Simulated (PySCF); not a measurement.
The PySCF input:
```python
from pyscf import gto, scf, dft, solvent

mol = gto.M(
    atom='''
Si    0.29230000    1.64770000    0.46490000
N     0.02690000    0.03450000   -0.14420000
Si   -1.60490000   -0.50600000   -0.44410000
Si    1.31550000   -1.13740000   -0.04330000
H    -0.66410000    2.52910000   -0.19990000
H     0.09710000    1.69930000    1.91680000
H     1.66570000    2.01920000    0.13310000
H    -2.33710000    0.61480000   -1.02960000
H    -1.52860000   -1.62620000   -1.37800000
H    -2.24750000   -0.93120000    0.80470000
H     1.37310000   -1.73040000    1.29770000
H     1.04620000   -2.17180000   -1.03900000
H     2.56570000   -0.44170000   -0.33920000
''',
    basis='6-31g',
    charge=-1,
    spin=1,
    verbose=4,
)

mf = dft.UKS(mol)
mf.xc = 'm062x'
mf = mf.PCM()
mf.with_solvent.method = 'IEF-PCM'
mf.with_solvent.eps = 19.264
mf.with_solvent.lebedev_order = 41
mf.kernel()
```

What does this run give for the HOMO energy, total energy, nuclear repulsion energy, Mulliken (on the basis functions themselves) charges in atom order, <S^2>?


The HOMO energy is -1.20 eV, the total energy is -928.3799 Eh and the nuclear repulsion energy is 293.0940 Eh. The Mulliken (on the basis functions themselves) charges in atom order comes out as Si1 0.46, N2 -1.12, Si3 0.46, Si4 0.46, H5 -0.14, H6 -0.15, H7 -0.14, H8 -0.14, H9 -0.14, H10 -0.15, H11 -0.15, H12 -0.14, H13 -0.14 and the <S^2> is 0.751.

These values belong to the state on which the SCF converged, which isn't shown to be the lowest. 6-31G has no diffuse functions, so it confines the extra electron of this radical anion near the atoms: the HOMO energy and the charges depend on the basis and don't show that the free anion is bound.

Roughly what does it cost on one core?

around 2.1 core-minutes (rough).
